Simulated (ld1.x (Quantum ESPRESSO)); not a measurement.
**Building the TM semilocal potential for gallium (Ga) (PBEsol, scalar-relativistic).**

| Quantity | Value |
| --- | --- |
| Element | gallium (Ga) |
| Generator | ld1.x (Quantum ESPRESSO) 7.5 |
| Type | norm-conserving Troullier–Martins (semilocal form) |
| Functional | PBEsol |
| Relativity | scalar-relativistic |
| Frozen core | [Ne] |
| Valence charge | 21 |
| Reference configuration | 3s2 3p6 3d10 4s2 4p1 |
| Partial waves | 3s (bound): rc 0.60 bohr; 3p (bound): rc 0.60 bohr; 3d (bound): rc 0.95 bohr |
| Local potential | the d channel |
| Core correction | Bessel-smoothed model core inside 0.60 bohr |

Occupied shells without a wave of their own: 4p, 4s. They enter only through the test configuration that unscreens the potential, and ld1.x also counts them in the model core charge.

Calculated quality:

| Property | Result |
| --- | --- |
| Cutoffs needed | over 300 Ry and over 300 Ry (the cutoffs (Ry, on a coarse ladder) from which the occupation-weighted sum of valence levels, in a spherical-Bessel basis at the reference potential, stays within 10 and 1 mRy of its value at 400 Ry) |
| Ghost test | no extra level below or beside the all-electron valence levels (s, p, d tested); the semilocal form is local in each channel, so this says nothing of the separable form that plane-wave codes build from it (spherical-Bessel basis up to 400 Ry, 20 bohr box) |
| Largest excitation error | -1971 meV (all-electron minus pseudo) for 3s2 3p6 3d10 4s0 4p0, out of 7 test configurations |

ld1.x takes every shell without a wave as core, so the model core holds the 4p, 4s electrons as well and exchange and correlation see them twice. This cancels in the reference configuration, but the file is broken for other ones, and its errors say nothing about a proper core correction.

Generation and tests took about 1.2 s on one core of a shared server CPU.
